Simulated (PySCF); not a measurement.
Heavy-atom effects in `Nc1cccc(I)c1`, C$_{6}$H$_{6}$IN

Geometry (Å), atoms numbered from 1 in this order:
```xyz
14

N    -2.262   -0.595   -0.134
C    -0.942   -0.209   -0.065
C    -0.559    1.114   -0.345
C     0.781    1.481   -0.317
C     1.781    0.557   -0.012
C     1.393   -0.753    0.265
I     2.866   -2.185    0.729
C     0.060   -1.147    0.245
H    -2.957    0.135   -0.061
H    -2.517   -1.451    0.340
H    -1.324    1.855   -0.590
H     1.057    2.515   -0.536
H     2.830    0.851    0.009
H    -0.215   -2.180    0.465
```

Method: GIAO shieldings at PBE0/pcSseg-1 (x2c-TZVPall-2c with s functions decontracted on I), no solvent, finite nuclei, PBE0-D3(BJ)/def2-SVP geometry; PySCF integrals, density fitting.

Equivalent atoms are averaged.

Isotropic shieldings, spin-free X2C:
```
 atoms  σ (ppm)
    I7     3352
    N1    189.0
    C2     31.9
    C3     68.6
    C4     48.3
    C5     53.9
    C6     45.5
    C8     59.5
H9/H10    28.16
   H11    24.85
   H12    24.17
   H13    24.36
   H14    24.47
```

Q: Give the shieldings of the two-component calculation and the changes.

A: 
```tsv
atoms	place against the nearest atom past Zn	spin change	σ, full (ppm)
I7	itself	+1335	4687
N1	4 bonds away	+1.3	190.3
C2	3 bonds away	+0.4	32.4
C3	4 bonds away	+0.4	68.9
C4	3 bonds away	+0.2	48.6
C5	2 bonds away	-1.4	52.5
C6	bonded	+39.3	84.8
C8	2 bonds away	-1.6	57.9
H9/H10	5 bonds away	+0.03	28.19
H11	5 bonds away	-0.06	24.79
H12	4 bonds away	+0.17	24.35
H13	3 bonds away	-0.23	24.14
H14	3 bonds away	-0.22	24.26
```

Spin change: spin–orbit X2C less spin-free X2C; at a heavy nucleus it also holds the spin-dependent field terms, which shield all compounds of the element alike (a few ppm at F already). Among H and C the largest spin change is at C6 (bonded): shielded by 39.3 ppm, so its chemical shift falls against a spin-free estimate.

Q: How much does spin–orbit coupling lower the total energy, and what happens to the HOMO–LUMO gap?

A: With screened-nuclear spin–orbit coupling the energy falls by 33.3 eV, nearly all of it in the cores of the heavy atoms; the gap goes from 5.59 to 5.58 eV.

Cost: of two timed runs behind this (inputs of 14 atoms), the shorter took 70 s of wall time and the longer 3.8 min, on one thread of Arm Neoverse V2. The hosts were shared with other jobs.
